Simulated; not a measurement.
Neutral oganesson, configuration [Rn] 5f14 6d10 7s2 7p6 (a chosen configuration; the ground configuration is not known). Calculated with a radial shooting solver on a logarithmic mesh with Libxc functionals: Dirac Kohn-Sham, PBE, spin-unpolarised, spherical densities, point nucleus.

Normalised radial functions P(r) = r R(r) (large component), r in bohr:

| r | 7p3/2 |
|---|---|
| 0.000689 | 0.0007 |
| 0.001114 | 0.0016 |
| 0.001785 | 0.0037 |
| 0.002885 | 0.0081 |
| 0.004662 | 0.0173 |
| 0.007535 | 0.0342 |
| 0.01218 | 0.0597 |
| 0.01952 | 0.0820 |
| 0.03155 | 0.0652 |
| 0.05099 | -0.0291 |
| 0.0824 | -0.1113 |
| 0.1332 | 0.0288 |
| 0.2152 | 0.1358 |
| 0.345 | -0.1614 |
| 0.5575 | -0.0177 |
| 0.901 | 0.3135 |
| 1.456 | -0.2226 |
| 2.353 | -0.6596 |
| 3.773 | -0.4581 |
| 6.097 | -0.1347 |
| 9.853 | -0.0137 |

7p3/2: eigenvalue -5.464 eV, 5 radial nodes at r = 0.0454, 0.125, 0.275, 0.567, 1.26 bohr, <r> = 2.98 bohr, 90 % of the charge inside 4.46 bohr.

The calculation behind this took 0.26 s of wall time on one thread (processor not recorded).
